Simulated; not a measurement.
Consider the cleavage of the Si–Al bond: `C[Si](C)(F)[AlH2]` + NH₃ → `C[Si](C)(N)F` + `[AlH3]`.

Program: an electronic-structure code. Geometries: PBE0-D4/def2-TZVP. ΔE: electronic, gas phase. CBS: MP2 limit from def2 TZ/QZ plus the TZ coupled-cluster correction, frozen cores. This one scheme is used for every species. DFT in def2-TZVPP. Each species was taken in one conformer, which may not be the lowest.

Q: Is it downhill or uphill in electronic energy at CCSD(T)/CBS, and by how much? (An estimate is asked.)

A: the program gave: Downhill: ΔE = -87.8 kJ/mol.

Q: What do these levels give: B97M-V, PBE0-D4, r2SCAN0-D4, r2SCANh, BHLYP, CAM-B3LYP, RPA@PBE/def2-TZVPP, HF/def2-SVP, MP2/def2-TZVPP, CCSD(T)/def2-TZVPP, MP2/def2-QZVPP, HF/CBS(def2)? (An estimate is asked.)

A: Computed: B97M-V -99.7, PBE0-D4 -76.4, r2SCAN0-D4 -90.1, r2SCANh -88.3, BHLYP -97.1, CAM-B3LYP -96.3, RPA@PBE/def2-TZVPP -86.1, HF/def2-SVP -101.5, MP2/def2-TZVPP -96.2, CCSD(T)/def2-TZVPP -88.5, MP2/def2-QZVPP -96.0, HF/CBS(def2) -105.3 kJ/mol.

Largest T1 diagnostic among the species: 0.011.

From PBE to PBE0 (25 % exact exchange), in def2-TZVPP and without D4, ΔE moves by −8.2 kJ/mol. Leaving LDA and LC-ωPBE aside and taking each functional with its dispersion term where it has one, the values, not all of them listed here, spread over 31.1 kJ/mol, from B97M-V to PBE-D4. LDA lies −12.7 kJ/mol from PBE without D4. In def2-TZVPP, CCSD(T) changes the Hartree–Fock value by +15.9 kJ/mol (the triples alone add +2.3 kJ/mol) and MP2 changes it by +8.3 kJ/mol.

Wall-clock times of runs on species here (4 to 13 atoms): PBE0-D4/def2-TZVPP single point (4 runs), 0.35 to 6.5 s each; r2SCAN0-D4/def2-TZVPP single point (4 runs), 0.7 to 5.5 s each; PBE0-D4/def2-TZVP relaxation (4 runs), 1.1 to 49 s each; PBE0-D4/def2-TZVP vibrational analysis (4 runs), 6 s to 2.8 min each. They ran on 2 to 4 threads of various AMD EPYC, Arm Neoverse and Intel Xeon processors (where recorded). Some hosts were shared with other jobs. The program was a development build.
